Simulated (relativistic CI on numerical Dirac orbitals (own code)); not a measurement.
## Electric-dipole transitions in Sg¹⁵⁺

Computed by Dirac-Coulomb-Breit CI, orbitals from a KLI potential per configuration, model QED (radiative potential, 1s self-energy scaled to tabulated hydrogen-like ionisation energies), unscaled Slater integrals (own radial code, finite nucleus).

CI space (outside the closed core [Xe] 4f14 5d10 6p6): 5f5 6s2, 5f7, 5f6 6s, 5f4 6s2 7s, 5f6 7s, 5f4 6s2 7p, 5f3 6s2 7s2, 5f5 7s2. Levels of other configurations are missing.

```
λ vac (nm)                  Lower                Upper   A (s⁻¹)  E lower (cm⁻¹)  E upper (cm⁻¹)
    37.935   5f5 6s2 6F°_5/2 [12]  5f6 6s 8F_3/2 [200]  1.38e-01           61930          325540
    39.847   5f5 6s2 2P°_1/2 [21]  5f6 6s 8F_3/2 [200]  8.70e-03           74578          325540
    41.709   5f5 6s2 4F°_3/2 [16]  5f6 6s 6D_1/2 [199]  2.28e-01           68898          308653
    42.686   5f5 6s2 4P°_3/2 [34]  5f6 6s 8F_3/2 [200]  2.82e-02           91271          325540
    42.721   5f5 6s2 6P°_3/2 [20]  5f6 6s 6D_1/2 [199]  6.91e-01           74575          308653
    44.151   5f5 6s2 4G°_5/2 [41]  5f6 6s 8F_3/2 [200]  1.20e-02           99046          325540
    46.635   5f5 6s2 4D°_3/2 [52]  5f6 6s 8F_3/2 [200]  2.87e-02          111107          325540
    47.047   5f5 6s2 4G°_5/2 [54]  5f6 6s 8F_3/2 [200]  1.52e-02          112987          325540
    50.143   5f5 6s2 4P°_1/2 [69]  5f6 6s 8F_3/2 [200]  2.43e-02          126110          325540
    58.221   5f5 6s2 4F°_3/2 [83]  5f6 6s 6D_1/2 [199]  1.14e-02          136895          308653
    61.555  5f5 6s2 4F°_5/2 [121]  5f6 6s 8F_3/2 [200]  1.26e-04          163085          325540
    62.242   5f5 6s2 4D°_1/2 [99]  5f6 6s 6D_1/2 [199]  2.32e-01          147990          308653
    65.018  5f5 6s2 4D°_3/2 [132]  5f6 6s 8F_3/2 [200]  1.95e-02          171737          325540
    65.445  5f5 6s2 4P°_1/2 [109]  5f6 6s 6D_1/2 [199]  3.65e-02          155854          308653
    68.550  5f5 6s2 2D°_3/2 [119]  5f6 6s 6D_1/2 [199]  2.54e-02          162775          308653
    70.884  5f5 6s2 2P°_1/2 [127]  5f6 6s 6D_1/2 [199]  2.65e-02          167577          308653
    71.710  5f5 6s2 4G°_5/2 [152]  5f6 6s 8F_3/2 [200]  5.65e-03          186090          325540
    73.037  5f5 6s2 4D°_3/2 [132]  5f6 6s 6D_1/2 [199]  3.67e-02          171737          308653
    80.746  5f5 6s2 2P°_3/2 [151]  5f6 6s 6D_1/2 [199]  7.44e-04          184808          308653
    85.782  5f5 6s2 2P°_3/2 [168]  5f6 6s 8F_3/2 [200]  1.55e-04          208965          325540
    88.650  5f5 6s2 2P°_1/2 [170]  5f6 6s 8F_3/2 [200]  2.56e-04          212738          325540
    104.26  5f5 6s2 2P°_1/2 [170]  5f6 6s 6D_1/2 [199]  1.48e-02          212738          308653
```

Terms are leading LS components. Brackets give the number of a level in order of energy, since labels repeat. The list gives strong lines, with weight on those to low levels, without lines whose two gauges differ by over a factor of 2.5, among the lowest 200 of 2735 levels, so that lines to higher ones, which can be the strongest, are missing. Levels whose partners in the same complex of configurations lie outside the list can be far off, and so can their lines. Rates are taken at the computed energies, electric ones in the length gauge.

At this charge energies of transitions that change n are usually good to better than 1 %, and those within a shell (Δn = 0) to a few per cent. Terms inside the open d or f shell come out 10 to 20 % too wide with unscaled integrals. Levels and lines within the n = 5 or 6 shells can be off by up to 10 % or somewhat more, and those that change n by about 2 %, since core polarisation is missing.

LS names give the leading component of a level, which can be under half, so a name can repeat, a term be missing and a line seem to break the LS rules.

Cost: the calculation behind this needed 2.6 s of wall time on one thread (processor not recorded).
